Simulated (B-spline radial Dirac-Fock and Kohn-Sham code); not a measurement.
# 6d3/2 photoionisation of Sg near threshold

System: atomic seaborgium, configuration [Rn] 5f14 6d4 7s2 (predicted ground configuration). The computed 6d3/2 threshold is 6.96 eV; without correlation, outer thresholds are uncertain by 1 to 2 eV. With an open shell the threshold is an average over the terms of the final ion.

Input file task.json (cfg lists n, l and occupation; rrms is the nuclear radius in fm):

```json
{"items": [{
  "Z": 106,
  "q": 0,
  "cfg": [[1, 0, 2], [2, 0, 2], [2, 1, 6], [3, 0, 2], [3, 1, 6], [3, 2, 10], [4, 0, 2], [4, 1, 6], [4, 2, 10], [4, 3, 14], [5, 0, 2], [5, 1, 6], [5, 2, 10], [5, 3, 14], [6, 0, 2], [6, 1, 6], [6, 2, 4], [7, 0, 2]],
  "A": 269,
  "rrms": 5.9666,
  "do": ["binding", "quiet", "photo", "scan"],
  "hv": [21.22, 40.81, 60, 80, 100, 150, 200, 300, 400, 600, 800, 1000, 1253.6, 1486.9, 2000, 2984.4, 4000, 5414.7, 6000, 8047.8, 9251.7, 12000, 15000, 17479.3, 22162.9, 30000, 40000, 59318.2, 80000, 100000, 150000, 200000]
}]}
```

Run with: `python xray_run.py task.json out`

Calculated with an atomic code on a B-spline grid, using Dirac-Hartree-Slater photoionisation with all multipoles and Dirac-Fock thresholds. Interchannel coupling and autoionising resonances are not included, so magnitudes near threshold are approximate.

Task: How do σ and β run from threshold to 400 eV kinetic energy?

Result: The cross section shows no minimum in this range. Its largest value, 10.6 Mb, lies 11 eV above threshold, delayed by the centrifugal barrier of the l+1 channel. β ranges from -0.76 (at 400.0 eV) to 1.85.

| kinetic energy (eV) | σ (Mb) | β |
| --- | --- | --- |
| 1.5 | 3.97 | 0.78 |
| 1.9 | 4.33 | 0.65 |
| 2.3 | 4.80 | 0.52 |
| 2.9 | 5.38 | 0.41 |
| 3.7 | 6.10 | 0.33 |
| 4.6 | 6.98 | 0.28 |
| 5.7 | 8.00 | 0.25 |
| 7.2 | 9.10 | 0.26 |
| 9.0 | 10.1 | 0.28 |
| 11.2 | 10.6 | 0.33 |
| 14.0 | 10.1 | 0.39 |
| 17.5 | 8.40 | 0.46 |
| 21.9 | 6.11 | 0.54 |
| 27.4 | 3.98 | 0.63 |
| 34.2 | 2.42 | 0.73 |
| 42.8 | 1.41 | 0.86 |
| 53.5 | 0.787 | 1.02 |
| 66.9 | 0.423 | 1.21 |
| 83.7 | 0.220 | 1.44 |
| 104.7 | 0.111 | 1.66 |
| 130.9 | 0.0518 | 1.85 |
| 163.6 | 0.0224 | 1.83 |
| 204.6 | 0.0102 | 1.28 |
| 255.8 | 0.00597 | 0.20 |
| 319.9 | 0.00473 | -0.61 |
| 400.0 | 0.00440 | -0.76 |
